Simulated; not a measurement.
Ac I, 89 electrons, occupied as [Rn] 6d1 7s2. All-electron calculation, non-relativistic Kohn-Sham, PBE, spin-polarised, spherical densities, point nucleus; open shells are filled with parallel spins first (spin-orbit coupling, left out, can overturn this in heavy ions); relativity is left out, which matters for an element this heavy. Program: a radial shooting solver on a logarithmic mesh with Libxc functionals.

Normalised radial functions P(r) = r R(r), r in bohr:

```
   r/bohr * 6s up, o 6p down, + 7s down (the largest magnitude, 0.839, reaches the edge; | marks zero, & curves that meet)
 0.002862                             o+*
 0.003973                             o+ *
 0.005471                             |& *
 0.007595                             |& *
  0.01054                             |+o*
  0.01452                             |+&
  0.02016                             +*  o
  0.02798                           *+|    o
  0.03853                        *  + |    o
  0.05349                        *  + |  o
  0.07426                            &+
   0.1023                       o     | +  *
    0.142                       o     | +    *
   0.1955                             &o
   0.2714                   *      +  |        o
   0.3767                       *   + |     o
   0.5188                     o       |  +      *
   0.7202               o             |   +          *
   0.9998                        *  + o
    1.377   *                 +       |                   o
    1.911  *                      +   |                          o
    2.653               *             |       +         o
    3.654                         *   |      o        +
    5.072                            *| o             +
    6.985                             &        +
    9.697                             &  +
    13.46                             &+
```

6s up: eigenvalue -32.539 eV, 5 radial nodes at r = 0.0216, 0.0799, 0.197, 0.429, 0.939 bohr, <r> = 1.80 bohr, 90 % of the charge inside 2.56 bohr. 6p down: eigenvalue -19.946 eV, 4 radial nodes at r = 0.0682, 0.189, 0.434, 0.992 bohr, <r> = 2.03 bohr, 90 % of the charge inside 2.92 bohr. 7s down: eigenvalue -3.184 eV, 6 radial nodes at r = 0.0216, 0.0799, 0.197, 0.427, 0.914, 2.14 bohr, <r> = 4.93 bohr, 90 % of the charge inside 7.17 bohr.

The run behind this took 3.3 s on one thread (processor not recorded).
